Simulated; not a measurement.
Values are calculated unless marked as measured or tabulated.
Problem. Isoelectronic series with 16 electrons, each ion in its NIST ground configuration. Level of theory: Dirac Kohn-Sham, PBE, spin-unpolarised, spherical densities, finite nucleus; open shells fill j = l - 1/2 first; Fermi nuclear charge, rms radius of each element as measured or else 0.836 A^(1/3) + 0.57 fm (a radial shooting solver on a logarithmic mesh with Libxc functionals). Total energies (hartree) and orbital eigenvalues (eV):

ion    configuration  E (hartree)      3p3/2      3p1/2      3s1/2      2p3/2
S       [Ne] 3s2 3p4   -399.04856    -6.9707    -7.0544   -17.2434  -156.0348
Sc5+    [Ne] 3s2 3p4   -756.29910  -102.9674  -103.6004  -125.8500  -467.9942
Fe10+   [Ne] 3s2 3p4  -1233.64652  -278.5152  -280.7052  -315.2038  -954.9912
Ga15+   [Ne] 3s2 3p4  -1832.66130  -531.0744  -536.6145  -583.5795  -1613.709
Nb25+   [Ne] 3s2 3p4  -3405.36802  -1266.589  -1288.665  -1361.533  -3445.600
Pd30+   [Ne] 3s2 3p4  -4385.43552  -1750.182  -1788.433  -1874.903  -4619.756
Sb35+   [Ne] 3s2 3p4  -5500.04380  -2311.725  -2374.017  -2474.643  -5967.151
Ba40+   [Ne] 3s2 3p4   -6754.2420  -2951.931  -3048.629  -3164.064  -7488.858
Pm45+   [Ne] 3s2 3p4   -8154.0554  -3671.633  -3816.142  -3947.152  -9186.127
Dy50+   [Ne] 3s2 3p4   -9706.6057  -4471.781  -4681.216  -4828.666  -11060.38
Lu55+   [Ne] 3s2 3p4  -11420.5113  -5353.441  -5649.457  -5814.355  -13113.20
Os60+   [Ne] 3s2 3p4  -13306.1111  -6317.798  -6727.631  -6911.133  -15346.32
Tl65+   [Ne] 3s2 3p4  -15375.7766  -7366.157  -7923.958  -8127.305  -17761.63
Rn70+   [Ne] 3s2 3p4  -17644.2892  -8499.950  -9248.510  -9472.837  -20361.18
Pa75+   [Ne] 3s2 3p4  -20131.0641  -9720.705  -10713.82  -10960.52  -23147.08
Cm80+   [Ne] 3s2 3p4  -22858.4202  -11030.10  -12335.64  -12605.34  -26121.61

Estimate the row of Kr20+ ([Ne] 3s2 3p4).

Solution. E (hartree) -2555.61188; 3p3/2 -860.3634; 3p1/2 -872.0888; 3s1/2 -931.8169; 2p3/2 -2443.802.

Timing: 17 timed runs behind this took 0.04 to 0.05 s of wall time each (median 0.05 s), on one thread (processor not recorded).
